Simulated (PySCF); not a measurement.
C₃H₆BFN₂. Atoms are numbered in the order given.

```xyz
13

C      0.9539    -1.8739     0.0000
N      0.4409    -0.5265     0.0000
C      1.3354     0.6192     0.0000
N      0.5422     1.8307     0.0000
C     -0.7081     1.5173     0.0000
B     -0.8779    -0.0490     0.0000
F     -1.9757    -0.8101     0.0000
H      1.5744    -2.0735     0.8921
H      1.5744    -2.0735    -0.8921
H      0.1158    -2.5850     0.0000
H      1.9966     0.6203    -0.8881
H      1.9966     0.6203     0.8881
H     -1.4556     2.3224     0.0000
```

The structure is a stationary point at B3LYP-D3(BJ)/def2-SVP. The structure was generated by enumeration, and PubChem lists no compound with its InChIKey, so it may never have been made. One conformer was computed; it need not be the lowest.

The numbers are results of PBE0/def2-TZVP (PySCF), not measurements.

ESP charges are fitted to the potential on shells at 1.4 to 2.0 van der Waals radii. Atomic charges (e):

```tsv
atom	ESP fit	meta-Löwdin
C1	-0.68	-0.24
N2	0.19	-0.19
C3	…	-0.02
N4	…	-0.23
C5	…	-0.10
B6	0.17	0.34
F7	-0.25	-0.31
H8	0.18	0.12
H9	0.18	0.12
H10	0.23	0.13
H11	…	0.13
H12	…	0.13
H13	…	0.13
```

Task: Some entries are withheld; supply them. (The exact figures need the calculation; the answer reports its results.)

Result: 
- C3, ESP fit: 0.13
- N4, ESP fit: -0.53
- C5, ESP fit: 0.16
- H11, ESP fit: 0.08
- H12, ESP fit: 0.08
- H13, ESP fit: 0.08

Computed Mayer and Wiberg (Löwdin basis) orders of the bonds:
```
bond    Mayer  Wiberg
------  -----  ------
C1–N2    0.94    1.27
N2–C3    0.99    1.17
C3–N4    1.06    1.35
N4–C5    1.85    2.14
N2–B6    1.34    1.55
C5–B6    1.03    1.14
B6–F7    1.15    2.03
C1–H8    0.97    0.92
C1–H9    0.97    0.92
C1–H10   0.97    0.90
C3–H11   0.93    0.86
C3–H12   0.93    0.86
C5–H13   0.94    0.85
```
